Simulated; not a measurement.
Consider the ligand exchange at a Ga–C bond: `N#[C][GaH][Cl]` + `CCNC` → `CC[N](C)[GaH][Cl]` + `C#N`.

Isolated molecules relaxed with PBE0-D4/def2-TZVP; ΔE leaves out vibrations. CCSD(T)/CBS is the MP2 limit (def2-TZVPP, def2-QZVPP) plus CCSD(T) − MP2 in def2-TZVPP, frozen cores. This one scheme is used for every species. Functionals use def2-TZVPP. B3LYP here is the variant with VWN-RPA as its local correlation; programs differ in this. For Ga outer-core shells are correlated without core-valence functions, which leaves a few kJ/mol of doubt a bond. Scalar relativity is left out up to krypton. Each species was taken in one conformer, which may not be the lowest.

```json
{"level": "r2SCAN-D4", "ΔE (kJ/mol)": "-11.6", "difference from CCSD(T)/CBS": "5.5"}
{"level": "PBE0-D4", "ΔE (kJ/mol)": "-8.7", "difference from CCSD(T)/CBS": "8.4"}
{"level": "B3LYP-D4", "ΔE (kJ/mol)": "-13.7", "difference from CCSD(T)/CBS": "3.4"}
{"level": "ωB97M-V", "ΔE (kJ/mol)": "-6.4", "difference from CCSD(T)/CBS": "10.7"}
{"level": "MP2/def2-TZVPP", "ΔE (kJ/mol)": "-16.5", "difference from CCSD(T)/CBS": "0.6"}
{"level": "CCSD(T)/def2-TZVPP", "ΔE (kJ/mol)": "-12.8", "difference from CCSD(T)/CBS": "4.3"}
{"level": "MP2/def2-QZVPP", "ΔE (kJ/mol)": "-19.2", "difference from CCSD(T)/CBS": "-2.1"}
{"level": "SCS-MP2/def2-QZVPP", "ΔE (kJ/mol)": "-13.0", "difference from CCSD(T)/CBS": "4.1"}
{"level": "MP2/CBS(def2)", "ΔE (kJ/mol)": "-20.9", "difference from CCSD(T)/CBS": "-3.8"}
{"level": "CCSD/CBS(def2)", "ΔE (kJ/mol)": "-12.9", "difference from CCSD(T)/CBS": "4.2"}
{"level": "CCSD(T)/CBS", "ΔE (kJ/mol)": "-17.1", "difference from CCSD(T)/CBS": "0"}
```

Largest T1 diagnostic among the species: 0.014.

From PBE to PBE0 (25 % exact exchange), in def2-TZVPP and without D4, ΔE moves by +4.4 kJ/mol. In def2-TZVPP, CCSD(T) changes the Hartree–Fock value by −29.2 kJ/mol (the triples alone add −4.2 kJ/mol) and MP2 changes it by −33.0 kJ/mol.

CCSD(T)/CBS has its own doubt, a few kJ/mol and more with outer-core shells, so smaller differences from it don't rank the levels.

Wall-clock times of runs on species here (3 to 15 atoms): PBE0-D4/def2-TZVPP single point (4 runs), 0.3 to 11 s each on 2 to 4 threads, plus one NVIDIA H100 GPU for one of the runs; r2SCAN-D4/def2-TZVPP single point (4 runs), 0.6 to 14 s each on 2 to 4 threads, plus one NVIDIA H100 GPU for one of the runs; CCSD(T)/def2-TZVPP single point (4 runs), 0.6 s to 2 min each on 2 to 4 threads, plus one NVIDIA H100 GPU for 2 of the runs; PBE0-D4/def2-TZVP vibrational analysis (3 runs), 3.6 s to 2 min each on 2 to 4 threads. The processor was AMD EPYC 7R13 (where recorded). Some hosts and some GPUs were shared, so the times are rough. The program was a development build.
